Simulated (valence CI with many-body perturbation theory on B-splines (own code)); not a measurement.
Pa XX: M1 decay

Calculated by relativistic CI+MBPT: four valence electrons over a frozen Dirac-Fock core [Xe] 4f14, radial functions for each j: 7 s, 7 p, 8 d, 6 f, 4 g, 1 h, with the one-electron correlation potential Σ1, the two-electron term Σ2, the three-electron term Σ3, Breit, model QED; selected CI, second order for the rest, scaled by the run's own slope (own B-spline code, finite nucleus).

No measured levels were compared; by estimate terms of the open shell hold to 2 to 4 % of their energy, and close levels can change places. Excitations out of the core, of the other parity, are not computed and may begin above about 74 eV (a cautious bound); beyond it only levels of the ground parity were kept, without lifetimes.

Lines 1 to 50 of 119 in falling wavelength, among levels below 74.03 eV, chosen from the decays that carry over 1 % of a level's rate. Wavelengths and rates use the calculated energies, so an error of 3000 cm⁻¹ moves a line at 1524 nm by 46 % and its rate by three times that or more. Weak lines are less certain than strong ones. Lines between different terms over intervals too small for the method are left out, as are lines whose strength nearly cancels. Branching is blank where the lifetime is uncertain.

Levels are named by their leading jj configuration (3d3/2^4 stands for four electrons in 3d with j = 3/2), which in mixed levels can hold well under half, so a name can repeat and another be missing. Letters in brackets count levels of one name in rising energy.

| λ vac (nm) | Upper | Lower | Type | A (s⁻¹) | Branch % |
| --- | --- | --- | --- | --- | --- |
| 1579 | (5d3/2^2 5d5/2^2) J=6 | (5d3/2^2 5d5/2^2) J=5 | M1 | 1.96e+00 | 53.5 |
| 1542 | (5d3/2^3 5d5/2) J=3 | (5d3/2^3 5d5/2) J=4 | M1 | 2.72e+00 | 37.0 |
| 1524 | (5d3/2^3 5d5/2) J=3 | (5d3/2^3 5d5/2) J=2 | M1 | 4.61e+00 | 62.6 |
| 477.6 | (5d3/2^2 5d5/2^2) J=1 | (5d3/2^2 5d5/2^2) J=0 [a] | M1 | 1.16e+02 | 1.6 |
| 452.0 | (5d3/2^3 5d5/2) J=2 | (5d3/2^3 5d5/2) J=1 | M1 | 2.35e+02 | 95.7 |
| 449.9 | (5d3/2^2 5d5/2^2) J=4 [b] | (5d3/2^2 5d5/2^2) J=3 [a] | M1 | 7.99e+01 | 5.5 |
| 404.0 | (5d3/2^2 5d5/2^2) J=2 [d] | (5d3/2^2 5d5/2^2) J=2 [c] | M1 | 1.20e+02 | 10.8 |
| 384.8 | (5d3/2 5d5/2^3) J=3 [c] | (5d3/2 5d5/2^3) J=2 [a] | M1 | 1.11e+02 | 1.3 |
| 357.2 | (5d3/2^2 5d5/2^2) J=2 [b] | (5d3/2^2 5d5/2^2) J=2 [a] | M1 | 1.30e+02 | 6.5 |
| 344.0 | (5d3/2^2 5d5/2^2) J=4 [c] | (5d3/2^2 5d5/2^2) J=3 [b] | M1 | 7.32e+01 | 2.0 |
| 291.3 | (5d3/2 5d5/2^3) J=2 [b] | (5d3/2 5d5/2^3) J=2 [a] | M1 | 1.11e+02 | 1.1 |
| 285.7 | (5d3/2 5d5/2^3) J=0 | (5d3/2 5d5/2^3) J=1 [a] | M1 | 2.90e+02 | 4.0 |
| 272.5 | (5d3/2 5d5/2^3) J=1 [b] | (5d3/2^2 5d5/2^2) J=0 [b] | M1 | 3.78e+02 | 2.8 |
| 246.3 | (5d3/2 5d5/2^3) J=1 [b] | (5d3/2 5d5/2^3) J=1 [a] | M1 | 1.35e+02 | 1.0 |
| 239.7 | (5d3/2^2 5d5/2^2) J=4 [c] | (5d3/2^2 5d5/2^2) J=5 | M1 | 6.08e+01 | 1.7 |
| 219.1 | (5d3/2^2 5d5/2^2) J=2 [d] | (5d3/2^2 5d5/2^2) J=2 [b] | M1 | 1.45e+02 | 13.1 |
| 208.5 | (5d3/2^2 5d5/2^2) J=2 [d] | (5d3/2^2 5d5/2^2) J=3 [b] | M1 | 6.61e+01 | 5.9 |
| 204.6 | (5d3/2^2 5d5/2^2) J=2 [c] | (5d3/2^2 5d5/2^2) J=2 [a] | M1 | 2.19e+02 | 2.1 |
| 202.6 | (5d3/2 5d5/2^3) J=2 [b] | (5d3/2 5d5/2^3) J=1 [a] | M1 | 1.26e+02 | 1.2 |
| 201.6 | (5d3/2 5d5/2^3) J=3 [c] | (5d3/2 5d5/2^3) J=4 [a] | M1 | 2.11e+02 | 2.4 |
| 191.8 | (5d3/2^2 5d5/2^2) J=4 [a] | (5d3/2^3 5d5/2) J=3 | M1 | 6.71e+02 | 11.6 |
| 190.5 | (5d3/2^2 5d5/2^2) J=4 [c] | (5d3/2^2 5d5/2^2) J=4 [a] | M1 | 8.12e+02 | 22.6 |
| 184.4 | (5d3/2^2 5d5/2^2) J=3 [a] | (5d3/2^3 5d5/2) J=3 | M1 | 3.36e+03 | 56.2 |
| 184.1 | (5d3/2 5d5/2^3) J=3 [a] | (5d3/2^2 5d5/2^2) J=4 [b] | M1 | 5.18e+02 | 3.0 |
| 181.2 | (5d3/2 5d5/2^3) J=2 [a] | (5d3/2^2 5d5/2^2) J=2 [c] | M1 | 6.17e+02 | 4.2 |
| 179.3 | (5d3/2^2 5d5/2^2) J=2 [d] | (5d3/2^2 5d5/2^2) J=1 | M1 | 1.95e+01 | 1.8 |
| 178.5 | (5d3/2 5d5/2^3) J=1 [b] | (5d3/2^2 5d5/2^2) J=2 [d] | M1 | 2.00e+03 | 14.8 |
| 177.2 | (5d3/2 5d5/2^3) J=3 [c] | (5d3/2^2 5d5/2^2) J=2 [d] | M1 | 4.86e+02 | 5.5 |
| 177.1 | (5d3/2^2 5d5/2^2) J=2 [a] | (5d3/2^3 5d5/2) J=2 | M1 | 1.93e+03 | 17.5 |
| 173.9 | (5d3/2 5d5/2^3) J=2 [b] | (5d3/2 5d5/2^3) J=3 [a] | M1 | 4.22e+02 | 4.2 |
| 170.6 | (5d3/2^2 5d5/2^2) J=4 [a] | (5d3/2^3 5d5/2) J=4 | M1 | 5.11e+03 | 88.4 |
| 170.2 | (5d3/2 5d5/2^3) J=3 [b] | (5d3/2^2 5d5/2^2) J=2 [c] | M1 | 1.54e+02 | 1.4 |
| 169.1 | (5d3/2^3 5d5/2) J=1 | (5d3/2^4) J=0 | M1 | 5.57e+03 | 100.0 |
| 164.5 | (5d3/2^2 5d5/2^2) J=3 [a] | (5d3/2^3 5d5/2) J=2 | M1 | 2.61e+03 | 43.6 |
| 163.8 | (5d3/2 5d5/2^3) J=1 [a] | (5d3/2^2 5d5/2^2) J=2 [b] | M1 | 8.08e+02 | 3.6 |
| 157.9 | (5d5/2^4) J=4 | (5d3/2 5d5/2^3) J=3 [b] | M1 | 7.72e+02 | 3.2 |
| 154.8 | (5d3/2 5d5/2^3) J=5 | (5d3/2^2 5d5/2^2) J=4 [b] | M1 | 2.90e+03 | 35.4 |
| 154.4 | (5d3/2 5d5/2^3) J=2 [b] | (5d3/2^2 5d5/2^2) J=2 [d] | M1 | 4.00e+02 | 3.9 |
| 148.3 | (5d3/2 5d5/2^3) J=4 [a] | (5d3/2^2 5d5/2^2) J=5 | M1 | 6.55e+02 | 4.5 |
| 144.3 | (5d3/2^2 5d5/2^2) J=2 [d] | (5d3/2^2 5d5/2^2) J=3 [a] | M1 | 8.57e+01 | 7.7 |
| 144.1 | (5d3/2^2 5d5/2^2) J=5 | (5d3/2^3 5d5/2) J=4 | M1 | 3.19e+03 | 99.6 |
| 140.4 | (5d3/2 5d5/2^3) J=1 [a] | (5d3/2^2 5d5/2^2) J=1 | M1 | 4.06e+03 | 18.3 |
| 139.3 | (5d3/2 5d5/2^3) J=5 | (5d3/2^2 5d5/2^2) J=6 | M1 | 1.58e+03 | 19.3 |
| 135.8 | (5d3/2^2 5d5/2^2) J=2 [d] | (5d3/2^2 5d5/2^2) J=2 [a] | M1 | 2.71e+01 | 2.4 |
| 134.6 | (5d3/2 5d5/2^3) J=6 | (5d3/2^2 5d5/2^2) J=6 | M1 | 3.23e+03 | 44.6 |
| 134.6 | (5d3/2^2 5d5/2^2) J=1 | (5d3/2^3 5d5/2) J=2 | M1 | 6.99e+03 | 96.7 |
| 133.2 | (5d3/2^2 5d5/2^2) J=0 [b] | (5d3/2^2 5d5/2^2) J=1 | M1 | 4.24e+03 | 57.7 |
| 132.8 | (5d3/2 5d5/2^3) J=3 [c] | (5d3/2^2 5d5/2^2) J=4 [c] | M1 | 3.69e+03 | 42.0 |
| 132.5 | (5d3/2^2 5d5/2^2) J=0 [a] | (5d3/2^3 5d5/2) J=1 | M1 | 1.74e+04 | 100.0 |
| 132.3 | (5d3/2^2 5d5/2^2) J=3 [b] | (5d3/2^3 5d5/2) J=3 | M1 | 7.47e+02 |  |

Timing: the calculation behind this needed 4.5 min of wall time on one thread of Intel Xeon at 2.3 GHz. The host was shared, so the time is rough.
